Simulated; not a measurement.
All-electron atom: Lr+ in [Xe] 4f14 5d10 5f14 6s1 6p6 7s2 7p1 (not the ground configuration). Calculated with a radial shooting solver on a logarithmic mesh with Libxc functionals: non-relativistic Kohn-Sham, LDA (Slater exchange, Perdew-Wang correlation), spin-polarised, spherical densities, point nucleus; open shells are filled with parallel spins first (spin-orbit coupling, left out, can overturn this in heavy ions); relativity is left out, which matters for an element this heavy.

Unscreened Slater integrals over Kohn-Sham orbitals (hartree). They are taken over the spin-up orbitals. Empty in this configuration: 6d.

\begin{tabular}{lr}
integral & value \\ \hline
F0(7p,7p) & 0.21884 \\
F2(7p,7p) & 0.12124 \\
F0(7p,7s) & 0.23539 \\
G1(7p,7s) & 0.15515 \\
F0(7p,5f) & 0.28458 \\
F2(7p,5f) & 0.039769 \\
G2(7p,5f) & 0.0099353 \\
G4(7p,5f) & 0.0089299 \\
F0(7p,6p) & 0.27349 \\
F2(7p,6p) & 0.068895 \\
G0(7p,6p) & 0.012010 \\
G2(7p,6p) & 0.016916 \\
F0(7p,6d) & 0.26260 \\
F2(7p,6d) & 0.094716 \\
G1(7p,6d) & 0.044666 \\
G3(7p,6d) & 0.036637 \\
F0(7s,7s) & 0.25851 \\
F0(7s,5f) & 0.33283 \\
G3(7s,5f) & 0.012772 \\
F0(7s,6p) & 0.31713 \\
G1(7s,6p) & 0.023365 \\
F0(7s,6d) & 0.30080 \\
G2(7s,6d) & 0.071029 \\
F0(5f,5f) & 0.99263 \\
F2(5f,5f) & 0.49812 \\
F4(5f,5f) & 0.32790 \\
F6(5f,5f) & 0.24189 \\
F0(5f,6p) & 0.67723 \\
F2(5f,6p) & 0.26074 \\
G2(5f,6p) & 0.12812 \\
G4(5f,6p) & 0.10053 \\
F0(5f,6d) & 0.51863 \\
F2(5f,6d) & 0.14987 \\
F4(5f,6d) & 0.074400 \\
G1(5f,6d) & 0.060521 \\
G3(5f,6d) & 0.050704 \\
G5(5f,6d) & 0.039731 \\
F0(6p,6p) & 0.57240 \\
F2(6p,6p) & 0.31477 \\
F0(6p,6d) & 0.47172 \\
F2(6p,6d) & 0.23597 \\
G1(6p,6d) & 0.27731 \\
G3(6p,6d) & 0.17325 \\
F0(6d,6d) & 0.41332 \\
F2(6d,6d) & 0.21978 \\
F4(6d,6d) & 0.14640 \\
\end{tabular}

Derived for the open shells (J is the average intra-shell exchange parameter used in DFT+U). 7p: J = F2/5 = 0.02425 hartree.

The calculation behind this took 0.36 s of wall time on one thread of Intel Xeon Platinum 8559C. The host was shared, so the time is rough.
